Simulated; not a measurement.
**Molecular dynamics of H₁₂O₄Si₅**

input.yaml

```yaml
crystal:
  periodic: [false, false, false]
  atoms:
    - { symbol: Si, position_ang: [-0.721182, -0.500678, 0.145585] }
    - { symbol: O, position_ang: [-0.667118, -0.926876, 1.760718] }
    - { symbol: Si, position_ang: [-0.838894, 0.262129, 3.000863] }
    - { symbol: H, position_ang: [-2.166302, 0.056135, 3.494459] }
    - { symbol: H, position_ang: [0.106465, -0.161604, 4.145367] }
    - { symbol: H, position_ang: [-0.661288, 1.447084, 2.156097] }
    - { symbol: O, position_ang: [0.799446, -0.245446, -0.320297] }
    - { symbol: Si, position_ang: [2.116988, -1.123755, -0.599106] }
    - { symbol: H, position_ang: [1.93855, -2.335887, -1.337727] }
    - { symbol: H, position_ang: [3.10264, -0.216005, -1.262128] }
    - { symbol: H, position_ang: [2.744573, -1.589553, 0.568318] }
    - { symbol: O, position_ang: [-1.776437, 0.780659, -0.032156] }
    - { symbol: Si, position_ang: [-2.302721, 1.646877, -1.29198] }
    - { symbol: H, position_ang: [-3.431284, 0.994419, -1.839183] }
    - { symbol: H, position_ang: [-2.579215, 2.976421, -0.833875] }
    - { symbol: H, position_ang: [-1.26775, 1.731784, -2.283518] }
    - { symbol: O, position_ang: [-1.017272, -1.924602, -0.693763] }
    - { symbol: Si, position_ang: [-1.584956, -3.291824, -0.000337] }
    - { symbol: H, position_ang: [-0.603075, -3.958959, 0.755687] }
    - { symbol: H, position_ang: [-2.668716, -3.005155, 0.892099] }
    - { symbol: H, position_ang: [-1.989194, -4.149912, -1.110827] }
basis:
  gaussian: { orbitals: STO-3G }
hamiltonian:
  xc: hf
md:
  timestep: 0.5
  n_steps: 100
  ensemble: nve_milne
  temperature: 1000.0
  initial_velocities: maxwell_boltzmann
  seed: 761459
  masses: [{ species: H, mass: 10.0 }]
```

Launched with:

```bash
$ dft run input.yaml --threads 1 --pin off --max-ram 2048MiB --backend cpu --events-out ev --progress --plain --runs-dir out
```

It goes on from the last frame of an earlier run, with new velocities.

Output, in part (one step line in 2, the closing report, with atoms numbered from 0):

```
md step     0: t =     0.00 fs  T =  1000.0 K  F+E_penalty+E_count = -47091.15131838 eV  E_kin = 2.455940 eV  conserved = -47088.69537840 eV  (30 SCF iters)
md step     2: t =     1.00 fs  T =   964.8 K  F+E_penalty+E_count = -47091.06473820 eV  E_kin = 2.369395 eV  conserved = -47088.69534367 eV  (26 SCF iters)
md step     4: t =     2.00 fs  T =   926.5 K  F+E_penalty+E_count = -47090.97080501 eV  E_kin = 2.275461 eV  conserved = -47088.69534450 eV  (26 SCF iters)
md step     6: t =     3.00 fs  T =   889.0 K  F+E_penalty+E_count = -47090.87878437 eV  E_kin = 2.183435 eV  conserved = -47088.69534955 eV  (25 SCF iters)
md step     8: t =     4.00 fs  T =   855.9 K  F+E_penalty+E_count = -47090.79739493 eV  E_kin = 2.102050 eV  conserved = -47088.69534464 eV  (26 SCF iters)
md step    10: t =     5.00 fs  T =   830.1 K  F+E_penalty+E_count = -47090.73392711 eV  E_kin = 2.038582 eV  conserved = -47088.69534557 eV  (26 SCF iters)
md step    12: t =     6.00 fs  T =   813.6 K  F+E_penalty+E_count = -47090.69338855 eV  E_kin = 1.998040 eV  conserved = -47088.69534840 eV  (26 SCF iters)
md step    14: t =     7.00 fs  T =   807.2 K  F+E_penalty+E_count = -47090.67772732 eV  E_kin = 1.982382 eV  conserved = -47088.69534567 eV  (26 SCF iters)
md step    16: t =     8.00 fs  T =   810.3 K  F+E_penalty+E_count = -47090.68534405 eV  E_kin = 1.989998 eV  conserved = -47088.69534605 eV  (25 SCF iters)
md step    18: t =     9.00 fs  T =   820.8 K  F+E_penalty+E_count = -47090.71115799 eV  E_kin = 2.015811 eV  conserved = -47088.69534651 eV  (24 SCF iters)
md step    20: t =    10.00 fs  T =   835.6 K  F+E_penalty+E_count = -47090.74741352 eV  E_kin = 2.052067 eV  conserved = -47088.69534646 eV  (25 SCF iters)
md step    22: t =    11.00 fs  T =   850.9 K  F+E_penalty+E_count = -47090.78518213 eV  E_kin = 2.089836 eV  conserved = -47088.69534610 eV  (25 SCF iters)
md step    24: t =    12.00 fs  T =   863.6 K  F+E_penalty+E_count = -47090.81625338 eV  E_kin = 2.120908 eV  conserved = -47088.69534523 eV  (24 SCF iters)
md step    26: t =    13.00 fs  T =   871.2 K  F+E_penalty+E_count = -47090.83493769 eV  E_kin = 2.139589 eV  conserved = -47088.69534832 eV  (24 SCF iters)
md step    28: t =    14.00 fs  T =   873.0 K  F+E_penalty+E_count = -47090.83929683 eV  E_kin = 2.143949 eV  conserved = -47088.69534803 eV  (24 SCF iters)
md step    30: t =    15.00 fs  T =   869.8 K  F+E_penalty+E_count = -47090.83149288 eV  E_kin = 2.136117 eV  conserved = -47088.69537628 eV  (24 SCF iters)
md step    32: t =    16.00 fs  T =   863.9 K  F+E_penalty+E_count = -47090.81698902 eV  E_kin = 2.121608 eV  conserved = -47088.69538103 eV  (24 SCF iters)
md step    34: t =    17.00 fs  T =   858.3 K  F+E_penalty+E_count = -47090.80325767 eV  E_kin = 2.107877 eV  conserved = -47088.69538019 eV  (25 SCF iters)
md step    36: t =    18.00 fs  T =   856.0 K  F+E_penalty+E_count = -47090.79777493 eV  E_kin = 2.102387 eV  conserved = -47088.69538756 eV  (24 SCF iters)
md step    38: t =    19.00 fs  T =   859.5 K  F+E_penalty+E_count = -47090.80615444 eV  E_kin = 2.110763 eV  conserved = -47088.69539121 eV  (24 SCF iters)
md step    40: t =    20.00 fs  T =   869.5 K  F+E_penalty+E_count = -47090.83081474 eV  E_kin = 2.135424 eV  conserved = -47088.69539055 eV  (24 SCF iters)
md step    42: t =    21.00 fs  T =   885.6 K  F+E_penalty+E_count = -47090.87030098 eV  E_kin = 2.174912 eV  conserved = -47088.69538876 eV  (24 SCF iters)
md step    44: t =    22.00 fs  T =   905.6 K  F+E_penalty+E_count = -47090.91956801 eV  E_kin = 2.224154 eV  conserved = -47088.69541415 eV  (24 SCF iters)
md step    46: t =    23.00 fs  T =   926.6 K  F+E_penalty+E_count = -47090.97099730 eV  E_kin = 2.275584 eV  conserved = -47088.69541322 eV  (24 SCF iters)
md step    48: t =    24.00 fs  T =   945.0 K  F+E_penalty+E_count = -47091.01630288 eV  E_kin = 2.320922 eV  conserved = -47088.69538122 eV  (25 SCF iters)
md step    50: t =    25.00 fs  T =   958.2 K  F+E_penalty+E_count = -47091.04864879 eV  E_kin = 2.353266 eV  conserved = -47088.69538242 eV  (24 SCF iters)
md step    52: t =    26.00 fs  T =   964.6 K  F+E_penalty+E_count = -47091.06430206 eV  E_kin = 2.368919 eV  conserved = -47088.69538267 eV  (25 SCF iters)
md step    54: t =    27.00 fs  T =   964.3 K  F+E_penalty+E_count = -47091.06374087 eV  E_kin = 2.368357 eV  conserved = -47088.69538356 eV  (25 SCF iters)
md step    56: t =    28.00 fs  T =   959.3 K  F+E_penalty+E_count = -47091.05133095 eV  E_kin = 2.355950 eV  conserved = -47088.69538117 eV  (25 SCF iters)
md step    58: t =    29.00 fs  T =   952.1 K  F+E_penalty+E_count = -47091.03371688 eV  E_kin = 2.338334 eV  conserved = -47088.69538248 eV  (42 SCF iters)
md step    60: t =    30.00 fs  T =   945.4 K  F+E_penalty+E_count = -47091.01732908 eV  E_kin = 2.321943 eV  conserved = -47088.69538562 eV  (25 SCF iters)
md step    62: t =    31.00 fs  T =   940.8 K  F+E_penalty+E_count = -47091.00587864 eV  E_kin = 2.310496 eV  conserved = -47088.69538292 eV  (25 SCF iters)
md step    64: t =    32.00 fs  T =   937.9 K  F+E_penalty+E_count = -47090.99885609 eV  E_kin = 2.303473 eV  conserved = -47088.69538319 eV  (24 SCF iters)
md step    66: t =    33.00 fs  T =   935.1 K  F+E_penalty+E_count = -47090.99186997 eV  E_kin = 2.296484 eV  conserved = -47088.69538602 eV  (24 SCF iters)
md step    68: t =    34.00 fs  T =   929.8 K  F+E_penalty+E_count = -47090.97893139 eV  E_kin = 2.283550 eV  conserved = -47088.69538178 eV  (25 SCF iters)
md step    70: t =    35.00 fs  T =   920.4 K  F+E_penalty+E_count = -47090.95590152 eV  E_kin = 2.260517 eV  conserved = -47088.69538402 eV  (26 SCF iters)
md step    72: t =    36.00 fs  T =   907.3 K  F+E_penalty+E_count = -47090.92355614 eV  E_kin = 2.228169 eV  conserved = -47088.69538709 eV  (26 SCF iters)
md step    74: t =    37.00 fs  T =   893.1 K  F+E_penalty+E_count = -47090.88866832 eV  E_kin = 2.193283 eV  conserved = -47088.69538486 eV  (26 SCF iters)
md step    76: t =    38.00 fs  T =   882.3 K  F+E_penalty+E_count = -47090.86217130 eV  E_kin = 2.166787 eV  conserved = -47088.69538390 eV  (26 SCF iters)
md step    78: t =    39.00 fs  T =   879.3 K  F+E_penalty+E_count = -47090.85491920 eV  E_kin = 2.159534 eV  conserved = -47088.69538499 eV  (26 SCF iters)
md step    80: t =    40.00 fs  T =   886.6 K  F+E_penalty+E_count = -47090.87289585 eV  E_kin = 2.177512 eV  conserved = -47088.69538409 eV  (26 SCF iters)
md step    82: t =    41.00 fs  T =   903.5 K  F+E_penalty+E_count = -47090.91426525 eV  E_kin = 2.218881 eV  conserved = -47088.69538469 eV  (26 SCF iters)
md step    84: t =    42.00 fs  T =   926.0 K  F+E_penalty+E_count = -47090.96969684 eV  E_kin = 2.274315 eV  conserved = -47088.69538210 eV  (25 SCF iters)
md step    86: t =    43.00 fs  T =   948.8 K  F+E_penalty+E_count = -47091.02568487 eV  E_kin = 2.330303 eV  conserved = -47088.69538157 eV  (25 SCF iters)
md step    88: t =    44.00 fs  T =   966.5 K  F+E_penalty+E_count = -47091.06905396 eV  E_kin = 2.373672 eV  conserved = -47088.69538205 eV  (25 SCF iters)
md step    90: t =    45.00 fs  T =   975.3 K  F+E_penalty+E_count = -47091.09062210 eV  E_kin = 2.395243 eV  conserved = -47088.69537934 eV  (26 SCF iters)
md step    92: t =    46.00 fs  T =   973.7 K  F+E_penalty+E_count = -47091.08684053 eV  E_kin = 2.391460 eV  conserved = -47088.69538079 eV  (48 SCF iters)
md step    94: t =    47.00 fs  T =   962.5 K  F+E_penalty+E_count = -47091.05934138 eV  E_kin = 2.363961 eV  conserved = -47088.69537992 eV  (26 SCF iters)
md step    96: t =    48.00 fs  T =   943.7 K  F+E_penalty+E_count = -47091.01315575 eV  E_kin = 2.317778 eV  conserved = -47088.69537745 eV  (26 SCF iters)
md step    98: t =    49.00 fs  T =   919.9 K  F+E_penalty+E_count = -47090.95453437 eV  E_kin = 2.259166 eV  conserved = -47088.69536885 eV  (26 SCF iters)
md step   100: t =    50.00 fs  T =   893.3 K  F+E_penalty+E_count = -47090.88920923 eV  E_kin = 2.193842 eV  conserved = -47088.69536769 eV  (48 SCF iters)
Total energy: -47090.88920923 eV, -1730.5582590880 hartree
Atom 0 at    -0.507137    -0.655036     0.180875 Å, force    -3.201527     1.674451     1.182004 eV/Å
Atom 1 at    -0.492251    -0.803834     1.861719 Å, force     0.024433     0.667329    -2.243191 eV/Å
Atom 2 at    -0.911289     0.395815     2.965518 Å, force    -1.916769     0.147622    -0.137267 eV/Å
Atom 3 at    -2.057389    -0.019114     3.763420 Å, force     0.816964    -0.123113    -0.565671 eV/Å
Atom 4 at     0.230263     0.396477     3.725618 Å, force     1.257492     0.371714     1.398889 eV/Å
Atom 5 at    -1.244528     1.796428     2.670631 Å, force     0.579209    -1.294357    -0.628155 eV/Å
Atom 6 at     0.796468    -0.067309    -0.598509 Å, force    -1.080147     1.184708     1.164553 eV/Å
Atom 7 at     2.168722    -0.914041    -0.566508 Å, force     0.595301    -3.726075     0.273486 eV/Å
Atom 8 at     1.953206    -1.987961    -1.433678 Å, force    -0.130901    -0.708498    -0.782082 eV/Å
Atom 9 at     3.302700    -0.354572    -1.102066 Å, force     1.224202     1.469762     0.095591 eV/Å
Atom 10 at     2.342248    -1.669657     0.665683 Å, force     0.255464     1.280962    -0.236715 eV/Å
Atom 11 at    -1.725168     0.459155    -0.017924 Å, force     1.336261    -1.266976    -0.144892 eV/Å
Atom 12 at    -2.157439     1.413100    -1.285947 Å, force    -1.849324     1.352600     0.743357 eV/Å
Atom 13 at    -3.617975     1.290395    -1.495635 Å, force     1.597610    -0.535135    -0.440991 eV/Å
Atom 14 at    -2.118064     2.714456    -0.716044 Å, force     0.400259     0.383123    -0.287366 eV/Å
Atom 15 at    -1.346698     1.440742    -2.475806 Å, force    -0.379844    -0.541917     0.320836 eV/Å
Atom 16 at    -0.996750    -1.996615    -0.553727 Å, force     0.779258     0.484678     0.083954 eV/Å
Atom 17 at    -1.726491    -3.376173    -0.108733 Å, force    -0.231254     0.110261     2.486565 eV/Å
Atom 18 at    -0.686436    -4.321725     0.251697 Å, force    -0.786986     0.355657     0.270987 eV/Å
Atom 19 at    -2.783558    -3.122683     0.917984 Å, force     1.605447    -0.483922    -0.886623 eV/Å
Atom 20 at    -2.391870    -3.863754    -1.194244 Å, force    -0.895146    -0.802875    -1.667270 eV/Å
Dipole moment:     0.239106    -0.084792    -0.020867 e Å
```

The run went to its last step. The conserved energy stayed within 0.0033 meV per atom of its start (net change 0.00048 meV per atom), so the integration is sound. A run of 0.05 ps of so small a system gives no equilibrium averages. Limits of this set-up: minimal basis.

The same pairs are bonded in the first frame and the last. Pairs count as bonded within 1.25 times the sum of covalent radii (0.12 Å more for H–H).

Last frame:

```xyz
21
Properties=species:S:1:pos:R:3
Si -0.507 -0.655 0.181
O -0.492 -0.804 1.862
Si -0.911 0.396 2.966
H -2.057 -0.019 3.763
H 0.230 0.397 3.726
H -1.244 1.796 2.671
O 0.796 -0.067 -0.599
Si 2.169 -0.914 -0.567
H 1.953 -1.988 -1.434
H 3.303 -0.355 -1.102
H 2.342 -1.670 0.666
O -1.725 0.459 -0.018
Si -2.157 1.413 -1.286
H -3.618 1.290 -1.496
H -2.118 2.715 -0.716
H -1.347 1.441 -2.476
O -0.997 -1.997 -0.554
Si -1.726 -3.376 -0.109
H -0.686 -4.322 0.252
H -2.784 -3.123 0.918
H -2.392 -3.864 -1.194
```

Time of the run: 7.6 min on 1 thread of Intel(R) Xeon(R) Platinum 8488C (Sapphire Rapids), with other jobs on the host, peak memory 0.24 GiB.
